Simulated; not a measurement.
Si₆C⁻. Total charge -1; doublet. Geometry PBE-D4/def2-SVPD; atoms count from 1.

Cartesian coordinates in Å:
```
C 0.1170 -1.1671 -0.3816
Si -1.8318 0.8211 0.8360
Si 1.3064 -0.3714 0.9160
Si -1.6688 -0.9853 -0.7973
Si 1.7187 -0.8848 -1.3730
Si 0.2523 1.6137 1.6579
Si 0.1063 0.9737 -0.8581
```

Another isomer (doublet) lies 0.02 eV lower at PBE0-D4/def2-TZVPD; other spin states weren't run for this one.

(1) Estimate the Mulliken populations from the PBE0/def2-TZVPD orbitals of the program.

(2) Where does the spin sit?

(3) And the Mayer bond orders between heavy atoms (over 0.3)?

## Answers

(1) 
| atom | charge (e) | spin (α − β) |
| --- | --- | --- |
| C1 | 0.23 | 0.03 |
| Si2 | -0.12 | 0.67 |
| Si3 | -0.09 | 0.05 |
| Si4 | -0.33 | 0.13 |
| Si5 | -0.22 | 0.13 |
| Si6 | -0.32 | -0.01 |
| Si7 | -0.15 | -0.01 |
Mulliken values depend strongly on the basis. With diffuse functions, as here, like atoms can get unlike values, and bond orders can come out too low or too high.

(2) Summed by element: C 0.03, Si 0.97, of 1 unpaired in all. Largest on single atoms: Si2 0.67, Si4 0.13, Si5 0.13.

(3) C1–Si3 0.73 (1.93 Å); C1–Si4 0.93 (1.84 Å); C1–Si5 0.81 (1.90 Å); C1–Si7 0.45 (2.19 Å); Si2–Si4 0.78 (2.44 Å); Si2–Si6 0.88 (2.38 Å); Si2–Si7 0.52 (2.58 Å); Si3–Si5 0.74 (2.38 Å); Si3–Si6 0.82 (2.37 Å); Si3–Si7 0.53 (2.53 Å); Si4–Si7 0.49 (2.64 Å); Si5–Si7 0.53 (2.51 Å); Si6–Si7 0.56 (2.60 Å).
